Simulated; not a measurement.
Ideal-gas functions of `C1=[N][SnH2][NH]1` at 500 K and 1 bar, from a frequency run at PBE0-D4/def2-TZVP.

Molar mass 162.77 g/mol, point group C1 (symmetry number 1), electronic degeneracy 1, moments of inertia 44.91, 136.703, 173.468 u Å². Harmonic wavenumbers (cm⁻¹, unscaled): 148, 366, 428, 443, 479, 534, 554, 705, 863, 988, 1090, 1268, 1314, 1568, 1933, 1943, 3071, 3630.

Use S(trans) = R[1.5 ln M + 2.5 ln T − 1.1517]; rotational temperatures θ = 24.2544 K / I; S(rot) = R[ln(√π/σ · √(T³/θAθBθC)) + 1.5]; for each mode x = 1.438777 ν̃/T, S = R[x/(eˣ − 1) − ln(1 − e⁻ˣ)] and H = RT x/(eˣ − 1); 1 cm⁻¹ = 0.0119627 kJ/mol; R = 8.31446 J/(mol·K).

By hand: the entropy, in J/(mol·K).

Translation 183.1. Rotation: θ = 0.5401, 0.1774, 0.1398 K, giving 112.7. Vibration, mode by mode: 15.47, 8.26, 7.09, 6.84, 6.27, 5.52, 5.27, 3.73, 2.60, 1.96, 1.55, 1.03, 0.93, 0.51, 0.21, 0.21, 0.01, 0.00, in all 67.5. Electronic 0.0. Sum 363.3 J/(mol·K).

By hand: H − E and G − E in kJ/mol, counted from the electronic energy.

Zero-point energy ½ × 21325 × 0.0119627 = 127.6; thermal vibration 19.9; translation, rotation and pV give 4 RT = 16.6. H − E = 164.1 kJ/mol, and G − E = 164.1 − 500 × 363.3/1000 = -17.6 kJ/mol.

Vibration gives 19 % of the entropy, 15.5 J/(mol·K) of it from the mode under 150 cm⁻¹: soft modes count most, and the harmonic formula is weakest for them. The sum counts one conformer and one mirror image; others add a mixing term.

Wall-clock times of runs on this molecule (8 atoms): PBE0-D4/def2-TZVP relaxation, 49 s; PBE0-D4/def2-TZVP vibrational analysis, 2.1 min. They ran on 2 threads of Arm Neoverse V2. The hosts were shared, so the times are rough. The program was a development build.
